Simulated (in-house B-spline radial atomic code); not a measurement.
**RPA and G0W0 on wB97X: Cm IV (Cm3+)**

Configuration [Rn] 5f7, highest spin, mean-field start wB97X. Computed with an all-electron radial atomic-structure program (B-spline basis): all electrons, scalar-relativistic (spin-free one-electron X2C), finite nucleus, each spin shell either full or empty, empty states to l = 9 with an (l + 1/2)⁻⁴ tail; G0W0 by contour deformation at full frequency.

Without the two-electron picture change, the correlation of inner shells comes somewhat too large for so heavy an element.

Command:
```bash
python run_gw.py task.json out
```
Settings (radii: box in bohr, nucleus in fm):
```
Z                        96
electrons                93
configuration            [Rn] 5f7
hamiltonian              x2c
method                   wb97x
lmax                     9
rms_radius               5.81532
spin_polarised           True
box_radius               14.14
intervals                67
```

Run time, properties included: 19 s on 1 thread of Arm Neoverse N1, on a shared host.

Energies (hartree):

```csv
term,value
mean-field total,-31236.95664
Hartree-Fock functional on these orbitals,-31226.29476
direct second order,-9.6567
second-order exchange,2.3894
SOSEX correction,2.2565
```

Question: What is the RPA correlation energy, and what remains with SOSEX?

Answer: RPA gives -8.5529 hartree (-2.5 eV per electron); RPA + SOSEX gives -6.2964, and the second-order doubles -7.2673 hartree (no singles). SOSEX takes back 26 % of the RPA value.

Quasi-particle levels (eV):

| level | occupied | mean field | Σx - vxc | Σc | QP weight | G0W0 |
| --- | --- | --- | --- | --- | --- | --- |
| 5f up | yes | -36.70 | -3.32 | ? | ? | ? |
| 6p down | yes | -52.11 | -1.29 | -1.26 | 0.956 | -54.65 |
| 6p up | yes | -55.27 | -2.95 | 0.10 | 0.884 | -58.12 |
| 5f down | no | -22.035 | 7.75 | -5.96 | 0.939 | -20.245 |

G0W0 = mean field + (Σx - vxc) + Σc, with Σc (partial-wave tail included) taken at the quasi-particle energy. Only the outer levels were computed. Levels of low weight are left out.

Question: Where does G0W0 put 5f up?

Answer: At -39.72 eV, with Σc = 0.30 eV and a quasi-particle weight of 0.939. The tabulated removal energy is 37.7 ± 0.4 eV (NIST, semi-empirical); the calculation leaves out spin-orbit coupling, Breit and QED terms, and what these don't explain is the method's own error.
